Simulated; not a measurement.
Input (SVWN5/def2-TZVP):

Input:
```yaml
crystal:
  periodic: [false, false, false]
  atoms:
    - {symbol: Hg, position_ang: [0.00000000, 0.00000000, 0.00000000]}
    - {symbol: Cl, position_ang: [-0.00000000, -0.00000000, -2.28483868]}
    - {symbol: Cl, position_ang: [0.00000000, 0.00000000, 2.28483868]}
basis:
  gaussian:
    orbitals: def2-TZVP
hamiltonian:
  xc: {name: SVWN5}
relax: {f_tol: 0.003, max_steps: 100}
```

Output:

```
Functional definition: SVWN5
integrals: 0.04 GiB planned
902 factors; their error is unknown
mean field: 0.30 GiB planned
mean field evaluation 1: about -29134.9696 eV, gradient 4.0e1 eV
mean field evaluation 2: about -29121.9013 eV, gradient 8.6e1 eV
mean field evaluation 4: about -29138.3912 eV, gradient 3.6e0 eV
mean field evaluation 8: about -29138.4245 eV, gradient 3.2e-2 eV
mean field evaluation 16: about -29138.4178 eV, gradient 2.9e-5 eV
mean field -29138.41776978 eV, -1070.8171023104 hartree, gradient 2.9e-5 eV, S^2 0.000000; 0 other end points of the search recorded, 0 dependent functions left out
the calculation of the forces begins
reference -29138.41781060 eV, -1070.8171038108 hartree; 27, 27 occupied and 90, 90 virtual orbitals, 902 factors
relax step   1: F+E_penalty+E_count = -29138.41776978 eV  Δ(F+E_penalty+E_count) = +0.000e0 eV  max|allowed force component| = 7.950e-1 eV/Å  Δτ_max = 0.0000 Å  (26 SCF iters, accepted)
these checks for a lower state are left out or cut short: starts, cluster_reference, orbital_swaps, neighbouring_geometries, increment
integrals: 0.05 GiB planned
902 factors; their error is unknown
mean field: 0.30 GiB planned
mean field -29138.46113510 eV, -1070.8186959565 hartree, gradient 4.0e-5 eV, S^2 0.000000; 0 other end points of the search recorded, 0 dependent functions left out
the calculation of the forces begins
reference -29138.46117577 eV, -1070.8186974510 hartree; 27, 27 occupied and 90, 90 virtual orbitals, 902 factors
relax step   2: F+E_penalty+E_count = -29138.46113510 eV  Δ(F+E_penalty+E_count) = -4.337e-2 eV  max|allowed force component| = 7.268e-2 eV/Å  Δτ_max = 0.0568 Å  (25 SCF iters, accepted)
these checks for a lower state are left out or cut short: starts, cluster_reference, orbital_swaps, neighbouring_geometries, increment
integrals: 0.05 GiB planned
902 factors; their error is unknown
mean field: 0.31 GiB planned
mean field -29138.46143732 eV, -1070.8187070629 hartree, gradient 4.6e-5 eV, S^2 0.000000; 0 other end points of the search recorded, 0 dependent functions left out
the calculation of the forces begins
reference -29138.46147800 eV, -1070.8187085579 hartree; 27, 27 occupied and 90, 90 virtual orbitals, 902 factors
relax step   3: F+E_penalty+E_count = -29138.46143732 eV  Δ(F+E_penalty+E_count) = -3.022e-4 eV  max|allowed force component| = 3.654e-3 eV/Å  Δτ_max = 0.0044 Å  (25 SCF iters, accepted)
these checks for a lower state are left out or cut short: starts, cluster_reference, orbital_swaps, neighbouring_geometries, increment
integrals: 0.05 GiB planned
902 factors; their error is unknown
mean field: 0.30 GiB planned
mean field evaluation 32: about -29138.4614 eV, gradient 1.0e-5 eV
mean field -29138.46143782 eV, -1070.8187070815 hartree, gradient 1.0e-5 eV, S^2 0.000000; 0 other end points of the search recorded, 0 dependent functions left out
the calculation of the forces begins
reference -29138.46147850 eV, -1070.8187085764 hartree; 27, 27 occupied and 90, 90 virtual orbitals, 902 factors
relax step   4: F+E_penalty+E_count = -29138.46143782 eV  Δ(F+E_penalty+E_count) = -5.050e-7 eV  max|allowed force component| = 2.165e-3 eV/Å  Δτ_max = 0.0003 Å  (18 SCF iters, accepted)
integrals: 0.05 GiB planned
902 factors; their error is unknown
mean field: 0.30 GiB planned
mean field -29138.46143782 eV, -1070.8187070815 hartree, gradient 1.0e-5 eV, S^2 0.000000; 1 other end points of the search recorded, 0 dependent functions left out
the calculation of the forces begins
reference -29138.46147850 eV, -1070.8187085764 hartree; 27, 27 occupied and 90, 90 virtual orbitals, 902 factors
Total energy: -29138.46147850 eV, -1070.8187085764 hartree
Atom 0 at    -0.000000     0.000000     0.000000 Å, force     0.000000     0.000000     0.000000 eV/Å
Atom 1 at     0.000000    -0.000000    -2.232106 Å, force    -0.000000    -0.000000    -0.002165 eV/Å
Atom 2 at     0.000000    -0.000000     2.232106 Å, force    -0.000000    -0.000000     0.002165 eV/Å
Dipole moment:     0.000000    -0.000000    -0.000000 e Å
```
